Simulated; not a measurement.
System: hydrogen fluoride with 1 CH3OH, CH$_{5}$FO, charge 0, multiplicity 1. SMILES: OC.F
Geometry from a B3LYP-D3(BJ)/def2-TZVP optimisation:
```xyz
8

F      0.0272    -1.7417     0.8145
H     -0.2712    -0.9032     0.4831
C      0.5842     1.2305    -0.5789
O     -0.6190     0.5612    -0.1790
H      1.0934     0.6914    -1.3810
H      1.2289     1.2540     0.2963
H      0.3720     2.2536    -0.8952
H     -1.2218     0.5067    -0.9281
```

Parts of the frozen-core correlation energy in cc-pVQZ (hartree). Frozen orbitals: 3; correlated occupied orbitals by spin: 11 and 11; virtual: 301 and 301. No spin-orbit coupling. No relativistic terms.

| term | value |
|---|---|
| reference (HF) | -215.17748 |
| MP2 opposite-spin | -0.58381 |
| MP2 same-spin | … |
| CCSD correlation | … |
| (T) | … |
| T1 diagnostic | 0.009 |
| largest doubles amplitude | 0.016 |

Q: Some entries are withheld; supply them.

A: 
- MP2 same-spin, value: -0.17834
- CCSD correlation, value: -0.77510
- (T), value: -0.02536
